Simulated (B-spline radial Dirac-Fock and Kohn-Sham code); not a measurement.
# Widths and yields of inner-shell holes in Hs⁺

System: Hs⁺, [Rn] 5f14 6d5 7s2 (predicted ground configuration).

Input file task.json (cfg lists n, l and occupation; rrms is the nuclear radius in fm):

```json
{"items": [{
  "Z": 108,
  "q": 1,
  "cfg": [[1, 0, 2], [2, 0, 2], [2, 1, 6], [3, 0, 2], [3, 1, 6], [3, 2, 10], [4, 0, 2], [4, 1, 6], [4, 2, 10], [4, 3, 14], [5, 0, 2], [5, 1, 6], [5, 2, 10], [5, 3, 14], [6, 0, 2], [6, 1, 6], [6, 2, 5], [7, 0, 2]],
  "A": 269,
  "rrms": 5.9666,
  "do": ["binding", "quiet", "decay"],
  "holes": ["K", "L1", "L2", "L3", "M1", "M2", "M3", "M4", "M5", "N1", "N2", "N3", "N4", "N5", "N6", "N7"]
}]}
```

Run with: `python xray_run.py task.json out`

These are calculated numbers from a radial atomic solver; the model is independent-particle radiative and Coulomb Auger rates from relativistic LDA hole-state orbitals, with Dirac-Fock energies.

Partial widths are in eV. Coster-Kronig decay leaves a hole in the same principal shell; its rates are the weakest part of the model, often 1.5 to 2.5 times too large and more for N holes. Holes without an open Auger channel, or with an unreliable SCF state, are not listed.

```
 hole  radiative  Auger  Coster-Kronig  total  fluorescence yield  lifetime (fs)
   1s        171   2.99              0    174               0.983        0.00379
   2s       5.83   2.51           12.4   20.7               0.282         0.0318
2p1/2       9.43   3.19           2.44   15.1               0.626         0.0437
2p3/2       7.54   5.59              0   13.1               0.574         0.0501
   3s      0.338   2.07           19.2   21.6              0.0156         0.0304
3p1/2      0.328   2.13           15.0   17.4              0.0188         0.0377
3p3/2      0.368   3.51           10.5   14.3              0.0257         0.0459
3d3/2      0.525   4.86          0.645   6.03              0.0871          0.109
3d5/2      0.472   5.28              0   5.75              0.0821          0.114
   4s     0.0280  0.812           13.9   14.7             0.00190         0.0448
4p1/2     0.0314  0.858           15.5   16.4             0.00191         0.0401
4p3/2     0.0195   1.04           10.2   11.3             0.00173         0.0584
4d3/2     0.0144   1.24           5.14   6.39             0.00226          0.103
4d5/2     0.0115   1.40           5.69   7.10             0.00161         0.0927
4f5/2   0.000528   1.31       0.000730   1.31            0.000404          0.503
4f7/2   0.000453   1.38              0   1.38            0.000329          0.478
```
